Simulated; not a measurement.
Fractional charge and spin in the 6s shell of astatine: the spin-up occupation runs from 0 to 1 and the spin-down occupation from 0 to 1; the fullest corner is At, [Xe] 4f14 5d10 6p(up 2.5, down 2.5) 6s(up 1, down 1). Calculated with a radial shooting solver on a logarithmic mesh with Libxc functionals: scalar-relativistic Kohn-Sham, PBEsol, spin-polarised, spherical densities, point nucleus. Energy (eV) above the fullest corner. The planes named below are the two flat planes that join the four corners, with an edge along up + down = one added electron.

down \ up       0     0.5       1
0          58.172  39.784  23.904
0.5        39.784  24.097  10.812
1          23.904  10.812   0.000

Corners above the fullest one (they belong to At+ and the next ion): (up 1, down 0) 23.904 eV, (up 0, down 1) 23.904 eV, (up 0, down 0) 58.172 eV. With half an added electron in each spin the energy lies 0.192 eV from the planes, and with half an added electron in spin up alone -1.254 eV. The planes are only a guide here: the flat-plane condition holds for ground states with one frontier orbital, while this shell lies below other occupied shells, so the corners above the fullest one are inner-hole states and not the ground states of those ions.

Run times: 6 timed runs behind this took 0.41 to 0.44 s of wall time each (median 0.43 s), on one thread (processor not recorded).
